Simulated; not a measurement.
A made-up structure of C$_{2}$H$_{5}$NSi, closed shell:

C1  (-0.699, 1.563, -1.130)
Si2  (0.759, -1.229, 0.290)
C3  (-0.200, 0.234, -0.220)
N4  (-0.278, -0.620, 1.206)
H5  (-0.361, 1.674, -2.152)
H6  (-1.397, 2.293, -0.745)
H7  (0.478, -2.556, -0.131)
H8  (2.116, -1.050, 0.668)
H9  (-0.170, -0.577, 2.204)
(Å)

It is relaxed with PBE-D4/def2-SVP and then PBE0-D4/def2-TZVP. Atoms count as bonded within 1.22 times the sum of their covalent radii (H–H: 0.88 Å). The end point is not checked to be a true minimum.

Question: Does its bonding change? (Judge from chemistry; the calculation decides.)

Answer: By the calculation: No: no bond forms or breaks.

Where it ends: The first stage lowers the energy by 4.46 eV in 12 steps. It ends as C₂H₅NSi (C=C1N[SiH2]1):
```
atom    x (Å)    y (Å)    z (Å)
  C1  -0.6163   1.2920  -0.8499
 Si2   0.8301  -1.2449   0.1490
  C3  -0.1851   0.2066  -0.2223
  N4  -0.3690  -0.3888   1.0309
  H5  -0.2875   1.5070  -1.8573
  H6  -1.3093   1.9842  -0.3814
  H7   0.5113  -2.6323  -0.2536
  H8   2.2640  -1.0791   0.4822
  H9  -0.5890   0.0867   1.8917
```

For scale, one of the runs: PBE0-D4/def2-TZVP relaxation, 160 basis functions, launched by `dft run in.yaml --threads 2 --pin off --events-out ev --progress --plain --max-ram 4352MiB`. Hardware: 2 CPU threads of an Arm Neoverse V2, shared host. Wall time about 27 s.
